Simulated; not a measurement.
Consider the ligand exchange at a Zn–S bond: `[CH3][Zn][S][SiH3]` + dimethylamine → `[CH3][Zn][N](C)C` + `[SiH3]S`.

Calculated with an electronic-structure code (gas phase, PBE0-D4/def2-TZVP geometries, no zero-point term in ΔE). CCSD(T)/CBS adds triple-zeta CCSD(T) − MP2 to the extrapolated MP2 energy (def2 sets, frozen cores). Scalar relativity is left out up to krypton. Each species was taken in one conformer, which may not be the lowest.

| species | CCSD/CBS(def2) energy (Eh) |
| --- | --- |
| `[CH3][Zn][S][SiH3]` | -2506.91726 |
| `CNC` | -134.98104 |
| `[CH3][Zn][N](C)C` | -1952.59803 |
| `[SiH3]S` | -689.25997 |

(1) Work out ΔE.

Largest T1 diagnostic among the species: 0.014.

Results:

(1) ΔE = (-1952.59803) + (-689.25997) − (-2506.91726) − (-134.98104) = 0.04030 Eh = +25.3 kcal/mol. CCSD(T)/CBS gives +24.8 kcal/mol.

From PBE to PBE0 (25 % exact exchange), in def2-TZVPP and without D4, ΔE moves by +2.0 kcal/mol. In def2-TZVPP, CCSD(T) changes the Hartree–Fock value by −5.9 kcal/mol (the triples alone add −0.5 kcal/mol) and MP2 by −5.9 kcal/mol.

Wall times of runs on species here: PBE0-D4/def2-TZVP vibrational analysis (4 runs), 28 s to 2.3 min each. They ran on 2 to 4 threads of Intel Xeon Platinum 8488C (where recorded), plus one NVIDIA H100 GPU for one of the runs. Some shared hosts and GPUs; development build.
